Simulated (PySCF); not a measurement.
C2H7O2, charge +1, singlet, at a GFN2-xTB geometry; WB97X/6-31G in PySCF.

A correct input:

Input for PySCF:
```python
from pyscf import gto, scf, dft

mol = gto.M(
    atom='''
O     0.94252506   -0.38730969   -0.86405071
C     0.65499837    0.80417512   -0.13431585
C    -0.77264665    0.57361480    0.38757397
O    -0.82302888   -0.85937668    0.64821064
H     1.88719062   -0.47366135   -1.03570169
H     1.35686075    0.92709107    0.69543078
H     0.69795534    1.68283732   -0.78062733
H    -0.96521261    1.10967969    1.31661985
H    -1.51192339    0.84950994   -0.36536526
H    -0.03789511   -1.13539028   -0.01681437
H    -1.67705524   -1.25331484    0.39363000
''',
    basis='6-31g',
    charge=1,
    verbose=4,
)

mf = dft.RKS(mol)
mf.xc = 'wb97x'
mf.kernel()
mf.analyze()
```

It converges to -230.43361 Eh.

Edit:
```diff
     charge=1,
+    spin=2,
 )
-mf = dft.RKS(mol)
+mf = dft.UKS(mol)
 mf.xc = 'wb97x'
```

**Question.** What does the program do after this edit?

**Answer.** The spin was typed as 2, another state of the same parity. The run ends without an error, but with the wrong result: -230.12320 Eh against -230.43361 Eh for the correct input (194.8 kcal/mol). Signs: electrons (alpha, beta) 18, 16 in place of 17, 17; <S^2> 2.00 in place of 0.00.

Edit:
```diff
 mf.xc = 'wb97x'
+mf.disp = 'd3-bj'
 mf.kernel()
```

**Question.** What does the program do after this edit?

**Answer.** The dispersion key is misspelt. The program stops before any SCF cycle: `ValueError: Unknown dispersion version d3-bj.`.

Edit:
```diff
-H    -0.03789511   -1.13539028   -0.01681437
```

**Question.** What happens when this is run?

**Answer.** The line of atom 10 (H) was lost. The program stops before any SCF cycle: `RuntimeError: Electron number 33 and spin 0 are not consistent`.

Edit:
```diff
 mf = dft.RKS(mol)
-mf.xc = 'wb97x'
+mf.functional = 'wb97x'
 mf.kernel()
```

**Question.** What does the program do after this edit?

**Answer.** The functional was set on a name that is no attribute, so the default LDA ran. The run ends without an error, but with the wrong result: -228.66446 Eh against -230.43361 Eh for the correct input (1110.2 kcal/mol). Signs: functional in use LDA,VWN in place of wb97x.
